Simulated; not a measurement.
Reactions of B2ClFH2, SMILES `FBBCl`.

Program: an electronic-structure code. Geometries: PBE0-D4/def2-TZVP. ΔE: electronic, gas phase. CBS: MP2 limit from def2 TZ/QZ plus the TZ coupled-cluster correction, frozen cores. This one scheme is used for every species, atoms too. DFT in def2-TZVPP. No spin–orbit coupling; open shells (•) take unrestricted orbitals. Spin–orbit coupling would lower the free atoms: a little for B, Cl, F. For Se outer-core shells are correlated without core-valence functions, so the limit isn't a true one: a few kJ/mol of doubt a bond, and 10 to 20 or more in all where bonds break to atoms. Scalar relativity is left out up to krypton. One conformer a species, not always the lowest. Close contacts that the SMILES don't draw, and that count in the energies: B···O 1.69 Å in `OCBBCl`.

| reaction | B2PLYP (kcal/mol) | MP2/CBS(def2) (kcal/mol) | r2SCAN-D4 (kcal/mol) | PBE-D4 (kcal/mol) | CCSD(T)/CBS(def2) (kcal/mol) |
| --- | --- | --- | --- | --- | --- |
| `FBBCl` + `OCS` → `SCOBCl` + `BF` | -43.1 | -43.6 | -42.3 | -40.0 | -41.8 |
| `FBBCl` + `N=C=O` → `O=C=NBCl` + `BF` | -33.5 | -34.4 | -32.6 | -30.8 | -32.0 |
| `FBBCl` + `N=CO` → `O/C=N/BF` + `BCl` | -29.8 | -29.6 | -29.8 | -28.5 | -27.7 |
| `FBBCl` + `CS[SiH3]` → `CS[SiH2]BCl` + `BF` | -1.0 | -3.0 | -1.8 | -2.3 | -2.4 |
| `FBBCl` + NH₃ → `NBBF` + HCl | -10.9 | -9.9 | -10.3 | -10.8 | -10.5 |
| `FBBCl` + SiH₄ → `FBB[SiH3]` + HCl | 26.0 | 26.6 | 23.9 | 22.7 | 24.7 |
| `FBBCl` + `C[SeH]` → `C[Se]BF` + `BCl` | -24.8 | -27.2 | -25.6 | -24.6 | -25.0 |
| `FBBCl` + `CC=O` → `O=CCBCl` + `BF` | -8.2 | -10.1 | -8.4 | -7.3 | -8.3 |
| `FBBCl` + CH₃OH → `OCBBCl` + H–F | 32.9 | 27.8 | 29.1 | 26.7 | 29.5 |
| `FBBCl` → 2 B• + Cl• + F• + 2 H• | 521.9 | 538.7 | 531.4 | 537.8 | 520.8 |

Largest T1 diagnostic: 0.018, for `N=C=O`.

Wall times of runs on species here (2 to 11 atoms): PBE-D4/def2-TZVPP single point (23 runs), 0.2 to 3.1 s each; r2SCAN-D4/def2-TZVPP single point (23 runs), 0.5 to 6.5 s each; PBE0-D4/def2-TZVP relaxation (23 runs), 0.65 s to 2.2 min each; PBE0-D4/def2-TZVP vibrational analysis (20 runs), 1.2 s to 2.4 min each. They ran on 2 to 4 threads of various AMD EPYC, Arm Neoverse and Intel Xeon processors (where recorded). Some hosts were shared, so the times are rough. The program was a development build.
